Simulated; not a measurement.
Relaxation of OsCO tetrapyrazinoporphyrazine (C25H8N16OOs) with UKS r2SCAN-D4/def2-SVP.

```sh
$ dft run in.yaml --threads 2 --pin off --events-out ev --progress --plain --max-ram 20480MiB --backend cuda --devices 0, --max-vram 18GiB
```

```yaml
crystal:
  periodic: [false, false, false]
  atoms:
    - {symbol: C, position_ang: [0.695202, 6.429631, -0.158337]}
    - {symbol: C, position_ang: [-0.718357, 6.427377, -0.157942]}
    - {symbol: N, position_ang: [-1.447138, 5.309283, -0.133522]}
    - {symbol: C, position_ang: [-0.715523, 4.197258, -0.100520]}
    - {symbol: C, position_ang: [0.698886, 4.199533, -0.101374]}
    - {symbol: N, position_ang: [1.427671, 5.313746, -0.134590]}
    - {symbol: C, position_ang: [1.132464, 2.803702, -0.056301]}
    - {symbol: N, position_ang: [2.388108, 2.398625, -0.057885]}
    - {symbol: C, position_ang: [2.797438, 1.144217, -0.056285]}
    - {symbol: N, position_ang: [2.017042, 0.003719, -0.021170]}
    - {symbol: C, position_ang: [2.801771, -1.133957, -0.055712]}
    - {symbol: N, position_ang: [2.397176, -2.389794, -0.056396]}
    - {symbol: C, position_ang: [1.142640, -2.798417, -0.054826]}
    - {symbol: N, position_ang: [0.002109, -2.017728, -0.018060]}
    - {symbol: C, position_ang: [-1.135827, -2.802062, -0.053116]}
    - {symbol: N, position_ang: [-2.391564, -2.397377, -0.053383]}
    - {symbol: C, position_ang: [-2.800885, -1.143256, -0.051731]}
    - {symbol: N, position_ang: [-2.019936, -0.003147, -0.017410]}
    - {symbol: C, position_ang: [-2.804736, 1.134261, -0.052064]}
    - {symbol: N, position_ang: [-2.399582, 2.390045, -0.054406]}
    - {symbol: C, position_ang: [-1.145238, 2.799874, -0.054601]}
    - {symbol: N, position_ang: [-0.005043, 2.019164, -0.020249]}
    - {symbol: C, position_ang: [-4.200656, 0.699889, -0.096277]}
    - {symbol: N, position_ang: [-5.314941, 1.428111, -0.128778]}
    - {symbol: C, position_ang: [-6.430824, 0.695825, -0.152521]}
    - {symbol: C, position_ang: [-6.428735, -0.717624, -0.152503]}
    - {symbol: N, position_ang: [-5.310587, -1.446787, -0.129079]}
    - {symbol: C, position_ang: [-4.198568, -0.714418, -0.096087]}
    - {symbol: C, position_ang: [-0.701538, -4.197851, -0.100073]}
    - {symbol: N, position_ang: [-1.429881, -5.312222, -0.132683]}
    - {symbol: C, position_ang: [-0.697056, -6.427822, -0.158380]}
    - {symbol: C, position_ang: [0.716420, -6.425238, -0.159532]}
    - {symbol: N, position_ang: [1.444976, -5.306835, -0.135407]}
    - {symbol: C, position_ang: [0.712801, -4.195321, -0.101252]}
    - {symbol: C, position_ang: [4.197390, -0.699570, -0.100570]}
    - {symbol: N, position_ang: [5.311676, -1.427991, -0.133966]}
    - {symbol: C, position_ang: [6.427323, -0.695244, -0.157006]}
    - {symbol: C, position_ang: [6.424674, 0.718296, -0.156412]}
    - {symbol: N, position_ang: [5.306510, 1.446969, -0.131982]}
    - {symbol: C, position_ang: [4.194651, 0.714733, -0.100736]}
    - {symbol: H, position_ang: [1.238358, 7.382342, -0.179120]}
    - {symbol: H, position_ang: [-1.264934, 7.378086, -0.178735]}
    - {symbol: H, position_ang: [-7.383361, 1.239386, -0.172582]}
    - {symbol: H, position_ang: [-7.380254, -1.263094, -0.172563]}
    - {symbol: H, position_ang: [-1.239678, -7.380837, -0.179097]}
    - {symbol: H, position_ang: [1.263131, -7.375759, -0.181039]}
    - {symbol: H, position_ang: [7.380132, -1.238135, -0.177797]}
    - {symbol: H, position_ang: [7.375472, 1.264735, -0.176446]}
    - {symbol: Os, position_ang: [-0.001347, 0.000824, 0.174763]}
    - {symbol: C, position_ang: [0.001666, 0.003102, 1.981382]}
    - {symbol: O, position_ang: [0.004500, 0.004655, 3.143256]}
basis:
  gaussian: {orbitals: def2-SVP, fitting: {mean_field: def2-universal-jkfit}}
magnetization: {spin_polarized: true, initial_magnetization: 2}
hamiltonian: {xc: r2scan, dispersion: d4}
scf: {lower_state_search: "off"}
output: {orbitals: {seedname: orbitals}}
relax: {f_tol: 0.03, max_steps: 70}
```

It took 3.1 min on 2 threads of AMD EPYC 7R13 on a shared host and a share (18 GiB) of an NVIDIA H100 80GB HBM3, peak host memory 1.3 GiB.

Positions (Å) and forces (eV/Å) at steps 1, 2, 3, 4, 5 of 19:

```xyz
51
step=1 energy=-54346.6985 eV
C     0.695    6.430   -0.158   -0.079    0.048   -0.004
C    -0.718    6.427   -0.158    0.076    0.118   -0.002
N    -1.447    5.309   -0.134   -0.004   -0.193    0.009
C    -0.716    4.197   -0.101    0.090    0.267   -0.033
C     0.699    4.200   -0.101    0.046    0.084    0.005
N     1.428    5.314   -0.135    0.010   -0.080   -0.001
C     1.132    2.804   -0.056    0.432    0.295    0.024
N     2.388    2.399   -0.058    0.067    0.049   -0.029
C     2.797    1.144   -0.056    0.292    0.427    0.025
N     2.017    0.004   -0.021   -0.052   -0.720   -0.093
C     2.802   -1.134   -0.056   -0.472    0.465   -0.011
N     2.397   -2.390   -0.056    0.378   -0.372    0.058
C     1.143   -2.798   -0.055   -0.479    0.466   -0.014
N     0.002   -2.018   -0.018    0.723    0.054   -0.071
C    -1.136   -2.802   -0.053   -0.411   -0.307    0.023
N    -2.392   -2.397   -0.053   -0.059   -0.062   -0.031
C    -2.801   -1.143   -0.052   -0.299   -0.433    0.025
N    -2.020   -0.003   -0.017    0.035    0.723   -0.091
C    -2.805    1.134   -0.052    0.478   -0.449   -0.016
N    -2.400    2.390   -0.054   -0.383    0.381    0.061
C    -1.145    2.800   -0.055    0.456   -0.471   -0.015
N    -0.005    2.019   -0.020   -0.720   -0.046   -0.069
C    -4.201    0.700   -0.096   -0.275   -0.090   -0.022
N    -5.315    1.428   -0.129    0.191    0.003    0.004
C    -6.431    0.696   -0.153   -0.117   -0.071    0.001
C    -6.429   -0.718   -0.153   -0.050    0.077   -0.005
N    -5.311   -1.447   -0.129    0.083   -0.005    0.002
C    -4.199   -0.714   -0.096   -0.079   -0.050    0.008
C    -0.702   -4.198   -0.100   -0.053   -0.081    0.009
N    -1.430   -5.312   -0.133   -0.014    0.076   -0.003
C    -0.697   -6.428   -0.158    0.080   -0.052   -0.003
C     0.716   -6.425   -0.160   -0.073   -0.112   -0.003
N     1.445   -5.307   -0.135   -0.001    0.182    0.008
C     0.713   -4.195   -0.101   -0.090   -0.269   -0.030
C     4.197   -0.700   -0.101    0.271    0.089   -0.031
N     5.312   -1.428   -0.134   -0.192    0.009    0.013
C     6.427   -0.695   -0.157    0.117    0.075   -0.007
C     6.425    0.718   -0.156    0.054   -0.082    0.000
N     5.307    1.447   -0.132   -0.082    0.018   -0.011
C     4.195    0.715   -0.101    0.092    0.053    0.018
H     1.238    7.382   -0.179   -0.002   -0.002   -0.004
H    -1.265    7.378   -0.179    0.006   -0.003   -0.004
H    -7.383    1.239   -0.173    0.005   -0.006   -0.004
H    -7.380   -1.263   -0.173    0.007    0.000   -0.005
H    -1.240   -7.381   -0.179    0.001    0.003   -0.004
H     1.263   -7.376   -0.181   -0.004    0.001   -0.004
H     7.380   -1.238   -0.178   -0.004    0.003   -0.004
H     7.375    1.265   -0.176    0.000   -0.002   -0.003
Os   -0.001    0.001    0.175    0.004   -0.006    0.493
C     0.002    0.003    1.981    0.000   -0.002   -0.417
O     0.004    0.005    3.143   -0.001    0.000    0.256
51
step=2 energy=-54346.7380 eV
C     0.696    6.435   -0.168   -0.054    0.020   -0.007
C    -0.717    6.430   -0.168    0.053    0.064   -0.006
N    -1.443    5.308   -0.139    0.000   -0.117   -0.002
C    -0.709    4.199   -0.103    0.004    0.188   -0.026
C     0.705    4.205   -0.101    0.007   -0.019   -0.004
N     1.431    5.320   -0.139    0.006   -0.032    0.002
C     1.139    2.810   -0.049    0.273    0.196   -0.003
N     2.395    2.406   -0.052   -0.011   -0.026    0.000
C     2.804    1.151   -0.049    0.185    0.283   -0.010
N     2.018    0.003   -0.016   -0.055   -0.436    0.030
C     2.800   -1.130   -0.051   -0.356    0.288   -0.011
N     2.399   -2.392   -0.048    0.243   -0.225    0.033
C     1.139   -2.797   -0.051   -0.306    0.345   -0.010
N     0.003   -2.019   -0.010    0.436    0.054    0.075
C    -1.142   -2.808   -0.046   -0.267   -0.201   -0.003
N    -2.398   -2.404   -0.049    0.012    0.025   -0.002
C    -2.807   -1.150   -0.045   -0.188   -0.282   -0.006
N    -2.021   -0.002   -0.012    0.052    0.433    0.027
C    -2.803    1.131   -0.048    0.358   -0.286   -0.011
N    -2.402    2.393   -0.045   -0.247    0.233    0.034
C    -1.142    2.798   -0.050    0.300   -0.346   -0.011
N    -0.006    2.020   -0.012   -0.433   -0.055    0.078
C    -4.203    0.694   -0.097   -0.197   -0.006   -0.006
N    -5.314    1.424   -0.133    0.119   -0.001   -0.005
C    -6.433    0.694   -0.160   -0.065   -0.054   -0.010
C    -6.434   -0.718   -0.160   -0.023    0.055   -0.007
N    -5.316   -1.450   -0.131    0.035   -0.004   -0.003
C    -4.204   -0.720   -0.094    0.017   -0.006    0.014
C    -0.708   -4.204   -0.099   -0.009    0.023   -0.004
N    -1.434   -5.319   -0.137   -0.008    0.030    0.002
C    -0.698   -6.434   -0.168    0.054   -0.021   -0.008
C     0.715   -6.428   -0.169   -0.051   -0.061   -0.006
N     1.440   -5.306   -0.141   -0.003    0.112   -0.003
C     0.706   -4.198   -0.103   -0.002   -0.190   -0.024
C     4.199   -0.693   -0.101    0.198    0.003   -0.004
N     5.311   -1.423   -0.137   -0.119    0.005   -0.008
C     6.430   -0.693   -0.165    0.065    0.054   -0.003
C     6.431    0.720   -0.164    0.023   -0.057   -0.012
N     5.313    1.451   -0.136   -0.036    0.009    0.000
C     4.200    0.721   -0.099   -0.013    0.006    0.013
H     1.237    7.389   -0.195    0.001   -0.003   -0.002
H    -1.266    7.379   -0.194    0.000   -0.005    0.002
H    -7.384    1.240   -0.185    0.005    0.000    0.004
H    -7.386   -1.262   -0.186    0.005   -0.003    0.000
H    -1.239   -7.387   -0.194   -0.002    0.004   -0.001
H     1.264   -7.377   -0.196    0.000    0.004    0.002
H     7.381   -1.239   -0.191   -0.005   -0.001    0.003
H     7.382    1.264   -0.189   -0.003    0.001   -0.001
Os   -0.001    0.001    0.215   -0.001    0.002   -0.071
C     0.001    0.002    2.018    0.002    0.000   -0.157
O     0.003    0.003    3.182   -0.001    0.000    0.131
51
step=3 energy=-54346.7599 eV
C     0.693    6.438   -0.190   -0.013   -0.010   -0.002
C    -0.719    6.429   -0.191    0.014    0.000   -0.001
N    -1.441    5.303   -0.155   -0.005   -0.001    0.007
C    -0.705    4.199   -0.105   -0.044    0.035   -0.024
C     0.709    4.208   -0.100   -0.014   -0.081   -0.027
N     1.432    5.324   -0.150    0.003    0.020    0.010
C     1.145    2.815   -0.032    0.033    0.092    0.011
N     2.401    2.411   -0.038   -0.073   -0.097    0.002
C     2.809    1.157   -0.033    0.064    0.058   -0.005
N     2.017    0.000    0.004   -0.018    0.007   -0.049
C     2.795   -1.127   -0.037   -0.093    0.033    0.011
N     2.402   -2.394   -0.030    0.101   -0.070   -0.012
C     1.135   -2.792   -0.037   -0.064    0.075    0.010
N     0.007   -2.019    0.019   -0.004    0.011    0.066
C    -1.148   -2.814   -0.030   -0.036   -0.089    0.011
N    -2.404   -2.410   -0.035    0.072    0.097    0.003
C    -2.811   -1.156   -0.029   -0.065   -0.054   -0.008
N    -2.020    0.002    0.007    0.024   -0.007   -0.049
C    -2.798    1.128   -0.034    0.094   -0.035    0.011
N    -2.405    2.396   -0.028   -0.102    0.069   -0.013
C    -1.138    2.794   -0.036    0.067   -0.076    0.009
N    -0.009    2.021    0.018    0.003   -0.016    0.066
C    -4.202    0.690   -0.092   -0.051    0.037    0.025
N    -5.309    1.423   -0.138    0.005    0.005   -0.005
C    -6.433    0.696   -0.172   -0.002   -0.020    0.003
C    -6.436   -0.715   -0.170    0.008    0.019   -0.002
N    -5.320   -1.451   -0.132   -0.016   -0.003   -0.001
C    -4.206   -0.724   -0.086    0.063    0.022    0.021
C    -0.712   -4.207   -0.098    0.016    0.082   -0.027
N    -1.435   -5.323   -0.148   -0.002   -0.020    0.010
C    -0.696   -6.437   -0.190    0.013    0.011   -0.001
C     0.716   -6.428   -0.192   -0.014   -0.001   -0.001
N     1.439   -5.302   -0.157    0.006    0.003    0.008
C     0.702   -4.198   -0.106    0.044   -0.035   -0.024
C     4.200   -0.689   -0.096    0.053   -0.037    0.027
N     5.306   -1.421   -0.142   -0.006   -0.008   -0.003
C     6.430   -0.695   -0.176    0.004    0.020   -0.006
C     6.434    0.717   -0.175   -0.009   -0.018    0.002
N     5.318    1.452   -0.137    0.016    0.003   -0.002
C     4.204    0.725   -0.090   -0.066   -0.024    0.021
H     1.232    7.392   -0.224    0.003   -0.004   -0.006
H    -1.271    7.376   -0.222   -0.004   -0.006   -0.008
H    -7.381    1.245   -0.200    0.005    0.004   -0.007
H    -7.389   -1.258   -0.201    0.003   -0.003   -0.004
H    -1.234   -7.391   -0.223   -0.003    0.004   -0.006
H     1.268   -7.375   -0.225    0.004    0.006   -0.008
H     7.379   -1.244   -0.206   -0.006   -0.004   -0.004
H     7.387    1.259   -0.207   -0.005    0.003   -0.004
Os   -0.001    0.001    0.240   -0.002    0.002   -0.061
C     0.000    0.001    2.040    0.002    0.001    0.153
O     0.001    0.001    3.207   -0.001    0.000   -0.117
51
step=4 energy=-54346.7678 eV
C     0.689    6.436   -0.217    0.023   -0.020   -0.007
C    -0.722    6.426   -0.219   -0.019   -0.021   -0.013
N    -1.444    5.300   -0.172   -0.007    0.041    0.007
C    -0.706    4.198   -0.112   -0.030   -0.072   -0.029
C     0.707    4.206   -0.105    0.000   -0.070   -0.034
N     1.429    5.323   -0.164    0.001    0.034    0.009
C     1.145    2.816   -0.019   -0.036    0.082    0.009
N     2.400    2.409   -0.026   -0.059   -0.110    0.008
C     2.809    1.157   -0.019    0.030    0.011   -0.024
N     2.015   -0.003    0.011   -0.031    0.108   -0.082
C     2.792   -1.127   -0.024    0.057   -0.086    0.003
N     2.405   -2.397   -0.019    0.020    0.044   -0.012
C     1.135   -2.790   -0.026    0.019   -0.092    0.000
N     0.009   -2.019    0.044   -0.099    0.022    0.106
C    -1.148   -2.815   -0.017    0.032   -0.079    0.009
N    -2.402   -2.408   -0.023    0.058    0.110    0.008
C    -2.811   -1.156   -0.016   -0.029   -0.009   -0.024
N    -2.018    0.005    0.014    0.035   -0.108   -0.083
C    -2.795    1.129   -0.021   -0.058    0.084    0.004
N    -2.407    2.398   -0.017   -0.019   -0.046   -0.013
C    -1.138    2.791   -0.025   -0.016    0.093    0.000
N    -0.012    2.020    0.043    0.099   -0.024    0.106
C    -4.202    0.692   -0.078    0.040    0.015    0.056
N    -5.306    1.425   -0.129   -0.031    0.008   -0.011
C    -6.431    0.699   -0.168    0.015    0.010   -0.015
C    -6.435   -0.712   -0.166    0.017   -0.014   -0.005
N    -5.320   -1.448   -0.121   -0.025   -0.003   -0.012
C    -4.205   -0.722   -0.071    0.035    0.017    0.048
C    -0.710   -4.205   -0.103    0.001    0.070   -0.035
N    -1.432   -5.322   -0.162    0.000   -0.034    0.010
C    -0.692   -6.434   -0.216   -0.023    0.020   -0.009
C     0.719   -6.425   -0.220    0.019    0.020   -0.012
N     1.441   -5.298   -0.174    0.008   -0.039    0.007
C     0.704   -4.196   -0.112    0.029    0.073   -0.029
C     4.199   -0.690   -0.081   -0.039   -0.014    0.057
N     5.304   -1.423   -0.133    0.031   -0.010   -0.014
C     6.428   -0.698   -0.173   -0.016   -0.010   -0.004
C     6.433    0.713   -0.172   -0.016    0.014   -0.011
N     5.317    1.449   -0.127    0.025    0.002   -0.008
C     4.203    0.724   -0.075   -0.039   -0.018    0.047
H     1.228    7.390   -0.263    0.001   -0.004   -0.001
H    -1.275    7.372   -0.264   -0.002   -0.005   -0.001
H    -7.379    1.249   -0.207    0.003    0.003    0.007
H    -7.388   -1.254   -0.206    0.001   -0.001    0.006
H    -1.231   -7.389   -0.262   -0.001    0.003    0.000
H     1.272   -7.371   -0.266    0.002    0.006   -0.001
H     7.376   -1.248   -0.212   -0.004   -0.002    0.003
H     7.385    1.255   -0.212   -0.003    0.002    0.006
Os   -0.001    0.001    0.259   -0.001    0.001   -0.066
C     0.000    0.001    2.059    0.001    0.001    0.125
O     0.001    0.001    3.225    0.000    0.000   -0.086
51
step=5 energy=-54346.7562 eV rejected
C     0.676    6.423   -0.354    0.162   -0.071   -0.013
C    -0.734    6.411   -0.364   -0.152   -0.106   -0.027
N    -1.454    5.285   -0.267    0.037    0.141   -0.018
C    -0.714    4.190   -0.155    0.043   -0.430    0.077
C     0.701    4.197   -0.140    0.053    0.022    0.034
N     1.420    5.316   -0.243   -0.050    0.051   -0.018
C     1.144    2.819    0.035   -0.281    0.005    0.026
N     2.391    2.399    0.024   -0.012   -0.070    0.033
C     2.807    1.155    0.037   -0.088   -0.194   -0.084
N     2.006   -0.013    0.023   -0.034    0.391    0.209
C     2.784   -1.131    0.032    0.594   -0.462   -0.072
N     2.417   -2.407    0.025   -0.364    0.474    0.025
C     1.137   -2.784    0.018    0.260   -0.639   -0.010
N     0.019   -2.020    0.167   -0.316   -0.111   -0.263
C    -1.146   -2.817    0.036    0.281   -0.002    0.026
N    -2.394   -2.397    0.026    0.012    0.070    0.032
C    -2.809   -1.153    0.039    0.092    0.187   -0.076
N    -2.008    0.014    0.025    0.028   -0.394    0.205
C    -2.786    1.133    0.034   -0.601    0.462   -0.070
N    -2.420    2.409    0.026    0.370   -0.478    0.025
C    -1.140    2.785    0.019   -0.259    0.644   -0.010
N    -0.021    2.022    0.168    0.314    0.124   -0.267
C    -4.199    0.699    0.002    0.355   -0.086    0.031
N    -5.298    1.435   -0.073   -0.153   -0.001   -0.020
C    -6.424    0.711   -0.136    0.068    0.137   -0.003
C    -6.429   -0.698   -0.131    0.034   -0.139    0.018
N    -5.316   -1.438   -0.059   -0.042    0.010   -0.025
C    -4.199   -0.714    0.009   -0.097   -0.007    0.010
C    -0.704   -4.195   -0.140   -0.054   -0.029    0.033
N    -1.423   -5.314   -0.241    0.050   -0.048   -0.018
C    -0.679   -6.421   -0.353   -0.160    0.068   -0.018
C     0.731   -6.410   -0.365    0.151    0.106   -0.027
N     1.451   -5.284   -0.269   -0.034   -0.144   -0.019
C     0.711   -4.188   -0.156   -0.047    0.433    0.078
C     4.197   -0.698   -0.001   -0.356    0.090    0.030
N     5.296   -1.434   -0.076    0.158    0.004   -0.029
C     6.422   -0.709   -0.142   -0.082   -0.136    0.026
C     6.426    0.700   -0.137   -0.027    0.137    0.005
N     5.314    1.439   -0.066    0.040   -0.012   -0.017
C     4.197    0.716    0.005    0.101    0.012    0.009
H     1.214    7.376   -0.441   -0.015   -0.035    0.006
H    -1.291    7.353   -0.457    0.026   -0.044    0.008
H    -7.368    1.264   -0.206    0.014   -0.017    0.027
H    -7.380   -1.241   -0.196    0.008    0.012    0.020
H    -1.218   -7.374   -0.439    0.017    0.035    0.007
H     1.287   -7.352   -0.459   -0.026    0.045    0.009
H     7.366   -1.263   -0.209   -0.008    0.014    0.016
H     7.378    1.243   -0.204   -0.009   -0.011    0.020
Os   -0.001    0.001    0.336    0.001   -0.005    0.048
C    -0.001    0.000    2.137   -0.003    0.000   -0.155
O    -0.001   -0.001    3.300    0.002    0.000    0.164
```

In the def2 sets Os takes a core potential; there is no spin–orbit coupling. Single mean-field runs in def2-SVP are fitted with def2-universal-jkfit. At r2SCAN-D4/def2-SVP a singlet of charge 0 lies 1.38 eV below the triplet, each at its own geometry.
